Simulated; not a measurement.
# Molecular dynamics of Al$_{18}$H$_{4}$C

input.yaml

```yaml
accuracy: low
crystal:
  lattice:
    - [5.727565, 0.0, 0.0]
    - [4.295674, 7.440325, 0.0]
    - [0.0, 0.0, 18.676537]
  atoms:
    - { symbol: Al, position: [0.1666667, 0.1111111, 0.0535431] }
    - { symbol: Al, position: [0.6666667, 0.1111111, 0.0535431] }
    - { symbol: Al, position: [0.1666667, 0.4444444, 0.0535431] }
    - { symbol: Al, position: [0.6666667, 0.4444444, 0.0535431] }
    - { symbol: Al, position: [0.1666667, 0.7777778, 0.0535431] }
    - { symbol: Al, position: [0.6666667, 0.7777778, 0.0535431] }
    - { symbol: Al, position: [-0.1666667, 0.2222222, 0.1787413] }
    - { symbol: Al, position: [0.3333333, 0.2222222, 0.1787413] }
    - { symbol: Al, position: [-0.1666667, 0.5555556, 0.1787413] }
    - { symbol: Al, position: [0.3333333, 0.5555556, 0.1787413] }
    - { symbol: Al, position: [-0.1666667, 0.8888889, 0.1787413] }
    - { symbol: Al, position: [0.3333333, 0.8888889, 0.1787413] }
    - { symbol: Al, position: [0.0, 0.0, 0.3039395] }
    - { symbol: Al, position: [0.5, 0.0, 0.3039395] }
    - { symbol: Al, position: [0.0, 0.3333333, 0.3039395] }
    - { symbol: Al, position: [0.5, 0.3333333, 0.3039395] }
    - { symbol: Al, position: [0.0, 0.6666667, 0.3039395] }
    - { symbol: Al, position: [0.5, 0.6666667, 0.3039395] }
    - { symbol: C, position: [0.2431442, 0.3386363, 0.5737279] }
    - { symbol: H, position: [0.2707454, 0.4482602, 0.5544524] }
    - { symbol: H, position: [0.0513741, 0.3563402, 0.5544524] }
    - { symbol: H, position: [0.4070452, 0.2102441, 0.5544524] }
    - { symbol: H, position: [0.2431442, 0.3386363, 0.6320899] }
basis:
  ecutwfc: 420.0
kpoints:
  mp_grid: { grid: [3, 2, 1] }
hamiltonian:
  xc: lda
scf:
  occupations: { method: fermi_dirac, width: 0.1 }
  lower_state_search: "off"
md:
  timestep: 0.5
  n_steps: 220
  ensemble: nve
  initial_velocities: zero
  seed: 52901
  initial_site_velocities:
    - { site: 18, velocity: [0.0, 0.0, -0.021935] }
    - { site: 19, velocity: [0.0, 0.0, -0.021935] }
    - { site: 20, velocity: [0.0, 0.0, -0.021935] }
    - { site: 21, velocity: [0.0, 0.0, -0.021935] }
    - { site: 22, velocity: [0.0, 0.0, -0.021935] }
  constraints: [{ sites: [0, 1, 2, 3, 4, 5] }]
```

Command:

```bash
$ dft run input.yaml --threads 1 --pin off --max-ram 3072MiB --backend cpu --events-out ev --progress --plain --runs-dir out
```

It starts from an unrelaxed structure (largest force component 0.23 eV/Å).

Output, in part (step lines):

```
md step     0: t =     0.00 fs  T =   182.0 K  F+E_penalty+E_count = -9533.20681053 eV  E_kin = 0.400009 eV  conserved = -9532.80680171 eV  (8 SCF iters)
md step     1: t =     0.50 fs  T =   182.3 K  F+E_penalty+E_count = -9533.20733016 eV  E_kin = 0.400525 eV  conserved = -9532.80680559 eV  (6 SCF iters)
md step     2: t =     1.00 fs  T =   182.6 K  F+E_penalty+E_count = -9533.20814182 eV  E_kin = 0.401327 eV  conserved = -9532.80681464 eV  (6 SCF iters)
md step     3: t =     1.50 fs  T =   183.1 K  F+E_penalty+E_count = -9533.20910821 eV  E_kin = 0.402282 eV  conserved = -9532.80682648 eV  (6 SCF iters)
md step     4: t =     2.00 fs  T =   183.5 K  F+E_penalty+E_count = -9533.21004942 eV  E_kin = 0.403212 eV  conserved = -9532.80683753 eV  (6 SCF iters)
md step     5: t =     2.50 fs  T =   183.8 K  F+E_penalty+E_count = -9533.21079968 eV  E_kin = 0.403956 eV  conserved = -9532.80684403 eV  (2 SCF iters)
md step     6: t =     3.00 fs  T =   184.0 K  F+E_penalty+E_count = -9533.21125785 eV  E_kin = 0.404414 eV  conserved = -9532.80684420 eV  (2 SCF iters)
md step     7: t =     3.50 fs  T =   184.1 K  F+E_penalty+E_count = -9533.21141645 eV  E_kin = 0.404578 eV  conserved = -9532.80683868 eV  (3 SCF iters)
[... lines left out ...]
md step   220: t =   110.00 fs  T =    96.4 K  F+E_penalty+E_count = -9533.01866674 eV  E_kin = 0.211808 eV  conserved = -9532.80685898 eV  (6 SCF iters)
```

The steps, from the saved trajectory:

```
time (fs)  T (K)  potential energy less start (eV)  conserved less start (meV/atom)
      0.0    182                             0.000                             0.00
      3.5    184                            -0.005                             0.00
      7.0    185                            -0.007                             0.00
     10.5    186                            -0.010                             0.00
     14.0    189                            -0.015                             0.00
     17.5    190                            -0.018                             0.00
     21.0    193                            -0.024                             0.00
     24.5    195                            -0.029                             0.00
     28.0    197                            -0.034                             0.00
     31.5    201                            -0.042                             0.00
     35.0    204                            -0.048                             0.00
     38.5    207                            -0.054                             0.00
     42.0    211                            -0.064                             0.00
     45.5    214                            -0.070                             0.00
     49.0    218                            -0.079                             0.00
     52.5    222                            -0.088                             0.00
     56.0    225                            -0.095                             0.00
     59.5    230                            -0.105                             0.00
     63.0    232                            -0.111                             0.00
     66.5    235                            -0.116                             0.00
     70.0    237                            -0.122                             0.00
     73.5    237                            -0.121                             0.00
     77.0    237                            -0.120                             0.00
     80.5    233                            -0.112                             0.00
     84.0    227                            -0.098                             0.00
     87.5    219                            -0.080                             0.00
     91.0    205                            -0.051                             0.00
     94.5    190                            -0.017                             0.00
     98.0    171                             0.023                             0.00
    101.5    149                             0.072                             0.00
    105.0    128                             0.119                             0.00
    108.5    105                             0.170                             0.00
```

The run went to its last step. The conserved energy stayed within 0.0031 meV per atom of its start (net change -0.0025 meV per atom), so the integration is sound. A run of 0.11 ps of so small a system gives no equilibrium averages. Limits of this set-up: coarse k mesh, slab without dipole correction, no dispersion correction for a molecule that may bind weakly, low accuracy level.

Mean squared displacements from the first frame to the last: Al 0.00 Å², C 6.26 Å², H 6.23 Å².

Last frame:

```xyz
23
Lattice="5.7276 0.0000 0.0000 4.2957 7.4403 0.0000 0.0000 0.0000 18.6765" Properties=species:S:1:pos:R:3
Al 1.432 0.827 1.000
Al 4.296 0.827 1.000
Al 2.864 3.307 1.000
Al 5.728 3.307 1.000
Al 4.296 5.787 1.000
Al 7.160 5.787 1.000
Al -0.001 1.658 3.298
Al 2.865 1.654 3.293
Al 1.432 4.128 3.294
Al 4.295 4.129 3.295
Al 2.862 6.614 3.298
Al 5.729 6.616 3.298
Al 0.001 0.002 5.603
Al 2.862 -0.002 5.594
Al 1.430 2.480 5.584
Al 4.299 2.481 5.587
Al 2.864 4.958 5.594
Al 5.727 4.959 5.603
C 2.849 2.525 8.213
H 3.454 3.379 7.878
H 1.797 2.684 7.917
H 3.219 1.579 7.786
H 2.891 2.458 9.310
```

Time of the run: 21 min on 1 thread of Arm Neoverse V2, with other jobs on the host, peak memory 0.76 GiB.
